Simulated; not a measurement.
All-electron atom: a nucleus of charge 102.5 with 100 electrons in [Rn] 5f14.

All-electron calculation, Dirac Kohn-Sham, PBE, spin-unpolarised, spherical densities, point nucleus. Program: a radial shooting solver on a logarithmic mesh with Libxc functionals.

Energy parts (eV):
| part | energy |
|---|---|
| total | -1014855.24 |
| kinetic | 1343844.87 |
| electron-nucleus | -2712812.19 |
| Hartree | 370148.96 |
| exchange-correlation | -16036.89 |

Orbitals (lengths in bohr, moments of r in powers of bohr; r(max) is where P^2 peaks; r(90%) holds 90 % of the orbital's charge):
orbital  occ.  eigenvalue (eV)    r(max)      <r>  r(90%)
1s1/2       2        -151932.8  0.006522  0.01148  0.0216
2s1/2       2        -29631.42   0.04066  0.04729  0.0756
2p1/2       2        -28643.77   0.02799  0.03766  0.0648
2p3/2       4        -21972.81   0.03842  0.04946  0.0805
3s1/2       2        -7738.058    0.1158   0.1241   0.184
3p1/2       2        -7294.282    0.1065   0.1158   0.176
3p3/2       4        -5713.807    0.1269   0.1369   0.205
3d3/2       4        -5052.620   0.09669   0.1173   0.183
3d5/2       6        -4755.984    0.1019   0.1233   0.190
4s1/2       2        -2102.665    0.2566   0.2673   0.383
4p1/2       2        -1897.574    0.2518   0.2642   0.383
4p3/2       4        -1463.775    0.2901   0.3039   0.438
4d3/2       4        -1151.264    0.2765   0.2969   0.439
4d5/2       6        -1075.656    0.2869   0.3081   0.454
4f5/2       6        -663.8588    0.2382   0.2897   0.444
4f7/2       8        -642.5490    0.2427   0.2950   0.451
5s1/2       2        -503.7797    0.5194   0.5402   0.761
5p1/2       2        -418.3432    0.5292   0.5555   0.789
5p3/2       4        -303.6792    0.6046   0.6385   0.907
5d3/2       4        -181.5471    0.6366   0.6939    1.01
5d5/2       6        -164.8043    0.6598   0.7220    1.05
6s1/2       2         -87.2937     1.085    1.189    1.69
6p1/2       2         -61.6380     1.172    1.320    1.91
6p3/2       4         -43.9677     1.396    1.596    2.32
5f5/2       6         -30.0341    0.7668   0.9981    1.59
5f7/2       8         -27.5327    0.7837    1.034    1.66

The highest occupied level is 5f7/2 at -27.533 eV. Summed over all electrons, <r^2> = 48.80 bohr^2, which gives a Langevin (diamagnetic) susceptibility term of -38.6 x 10^-6 cm^3/mol. The density falls to 0.001 e/bohr^3 at r = 3.34 bohr.

The run behind this needed 0.29 s (wall time) on one thread (processor not recorded).
